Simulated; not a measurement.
Task: The nobelium ion No0.3+, configuration [Ne] 3s1.7 3p6 3d10 4s2 4p6 4d10 4f14 5s2 5p6 5d10 5f14 6s2 6p6 7s2 (fractional occupations, a model configuration). All-electron calculation, scalar-relativistic Kohn-Sham, PBEsol, spin-unpolarised, spherical densities, point nucleus. Program: a radial shooting solver on a logarithmic mesh with Libxc functionals. Some entries of the table are withheld. Estimate them.

orbital,occ.,eigenvalue (eV),r(max) (bohr)
1s,2,-150481.5,0.006598
2s,2,-29348.94,0.04072
2p,6,-23293.15,0.03613
3s,1.7,-7659.704,0.1163
3p,6,-6018.694,0.1221
3d,10,-4837.386,0.1003
4s,2,-2066.996,(1)
4p,6,-1533.444,0.2811
4d,10,-1082.359,0.2833
4f,14,-632.6600,(2)
5s,2,-480.5245,0.5213
5p,6,-308.0727,0.5866
5d,10,(3),0.6517
6s,2,-67.7646,1.090
6p,6,-28.9300,1.344
5f,14,-9.8918,0.7774
7s,2,-6.1490,2.994

Result: 
(1) 4s r(max) (bohr): 0.2577
(2) 4f r(max) (bohr): 0.2409
(3) 5d eigenvalue (eV): -151.6324

The calculation behind this took 0.21 s on one thread (processor not recorded).
